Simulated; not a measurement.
Species: La+. Configuration: [Xe] 5d2.

All-electron calculation, scalar-relativistic Kohn-Sham, PBEsol, spin-unpolarised, spherical densities, finite nucleus; Fermi nuclear charge, rms radius 4.855 fm. Program: a radial shooting solver on a logarithmic mesh with Libxc functionals.

Energy parts (eV):
total: -231008.58
kinetic: 244313.45
electron-nucleus: -558915.99
Hartree: 89029.42
exchange-correlation: -5435.46

Orbitals (lengths in bohr, moments of r in powers of bohr; <r^-3> diverges for s and p1/2):
orbital,occ.,eigenvalue (eV),<r^-3>,<1/r>,<r^2>,<r^4>
1s,2,-38734.16,-,61.99,0.0008543,1.920e-06
2s,2,-6169.626,-,14.27,0.01363,0.0003190
2p,6,-5531.177,7483,13.55,0.01085,0.0002327
3s,2,-1322.312,-,5.167,0.09303,0.01310
3p,6,-1118.407,1484,4.899,0.09304,0.01369
3d,10,-825.1177,203.8,4.646,0.07976,0.01147
4s,2,-269.8067,-,2.151,0.4830,0.3395
4p,6,-203.4746,317.4,1.984,0.5464,0.4467
4d,10,-107.4725,35.59,1.724,0.6837,0.7620
5s,2,-42.7304,-,0.8478,2.741,11.07
5p,6,-26.3162,45.85,0.7207,3.732,21.42
5d,2,-7.1517,2.356,0.4515,9.804,176.5

The highest occupied level is 5d at -7.152 eV. Summed over all electrons, <r^2> = 60.20 bohr^2, which gives a Langevin (diamagnetic) susceptibility term of -47.7 x 10^-6 cm^3/mol.

The run behind this needed 0.2 s on one thread of Intel Xeon Platinum 8259CL. The host was shared, so the time is rough.
